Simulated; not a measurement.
Consider the substitution at a C–O bond: `C[O][Al]([F])[F]` + `[OH][SnH2][F]` → `C[O][SnH2][F]` + `[OH][Al]([F])[F]`.

Gas-phase electronic energies from the program, PBE0-D4/def2-TZVP geometries. CBS: MP2 limit from def2 TZ/QZ plus the TZ coupled-cluster correction, frozen cores. def2 core potentials past Kr. For Sn outer-core shells are correlated without core-valence functions, which leaves a few kJ/mol of doubt a bond. Each species was taken in one conformer, which may not be the lowest.

```csv
species,CCSD(T)/CBS(def2) energy (Eh)
`C[O][Al]([F])[F]`,-556.83340
`[OH][SnH2][F]`,-390.83308
`C[O][SnH2][F]`,-430.07156
`[OH][Al]([F])[F]`,-517.59653
```

Work out ΔE.

ΔE = (-430.07156) + (-517.59653) − (-556.83340) − (-390.83308) = -0.00161 Eh = -0.04 eV.

Largest T1 diagnostic among the species: 0.014.

In def2-TZVPP, CCSD(T) changes the Hartree–Fock value by −0.07 eV (the triples alone add −0.01 eV) and MP2 changes it by −0.07 eV. Leaving LDA and LC-ωPBE aside and taking each functional with its dispersion term where it has one, the values, not all of them listed here, spread over 0.04 eV, from revPBE-D4 to BHLYP-D4.

Wall times of runs on species here (5 to 9 atoms): revPBE-D4/def2-TZVPP single point (4 runs), 0.85 to 1.8 s each; PBE0-D4/def2-TZVP vibrational analysis (4 runs), 28 s to 1.7 min each. They ran on 2 to 4 threads of AMD EPYC 7R13 (where recorded). Some hosts were shared, so the times are rough. The program was a development build.
